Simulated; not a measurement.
Geometry optimisation, UKS PBE-D4/STO-3G.

The input (input.yaml):

```yaml
crystal:
  periodic: [false, false, false]
  atoms:
    - { symbol: C, position_ang: [-1.8938, 0.8497, -0.6726] }
    - { symbol: Si, position_ang: [-1.1831, 0.2056, 0.8739] }
    - { symbol: F, position_ang: [-1.201, 1.4017, 2.0537] }
    - { symbol: F, position_ang: [-2.0061, -1.1028, 1.404] }
    - { symbol: Al, position_ang: [1.035, -0.4834, 0.4076] }
    - { symbol: B, position_ang: [3.0229, -0.3418, -0.208] }
    - { symbol: "N", position_ang: [2.4131, -1.6908, 0.2948] }
    - { symbol: H, position_ang: [-2.9442, 1.2345, -0.4822] }
    - { symbol: H, position_ang: [-1.3445, 1.7807, -0.9929] }
    - { symbol: H, position_ang: [-1.9464, 0.1116, -1.4455] }
    - { symbol: H, position_ang: [3.916, 0.2401, -0.6573] }
    - { symbol: H, position_ang: [2.2092, -2.2603, -0.5415] }
magnetization:
  spin_polarized: true
basis:
  gaussian: { orbitals: STO-3G }
hamiltonian:
  xc: pbe
  dispersion: d4
relax:
  f_tol: 0.02
  max_steps: 40
```

Launched with:

```bash
$ dft run input.yaml --threads 1 --pin off --max-ram 2048MiB --backend cpu --events-out ev --progress --plain --runs-dir out
```

Q: Where does it end, and by what steps?

A: The run converged. Limits of this set-up: minimal basis. After 10 steps the energy has fallen by 2.753 eV; H11 moved furthest, 0.68 Å.

| step | energy less start (eV) | largest force component (eV/Å) | accepted |
| --- | --- | --- | --- |
| 0 | 0.0000 | 5.044 | yes |
| 1 | -1.4957 | 2.893 | yes |
| 2 | -2.1536 | 2.470 | yes |
| 3 | -2.4539 | 2.324 | yes |
| 4 | -2.6872 | 0.464 | yes |
| 5 | -2.7368 | 0.176 | yes |
| 6 | -2.7490 | 0.247 | yes |
| 7 | -2.7520 | 0.085 | yes |
| 8 | -2.7529 | 0.051 | yes |
| 9 | -2.7523 | 0.165 | no |
| 10 | -2.7531 | 0.009 | yes |

```xyz
12
Properties=species:S:1:pos:R:3
C -2.034 0.913 -0.650
Si -1.015 0.263 0.826
F -1.326 1.265 2.118
F -1.695 -1.183 1.294
Al 1.259 0.100 0.320
B 3.050 -0.366 -0.162
N 2.116 -1.417 -0.108
H -3.096 1.049 -0.382
H -1.652 1.886 -1.002
H -1.993 0.213 -1.502
H 4.198 -0.325 -0.419
H 2.265 -2.453 -0.297
```

Whether the end is a true minimum wasn't checked by a vibrational analysis.

The run took 76 s on 1 thread of Intel(R) Xeon(R) Platinum 8259CL CPU @ 2.50GHz (Skylake/Cascade Lake) (shared host), peak memory 0.26 GiB.
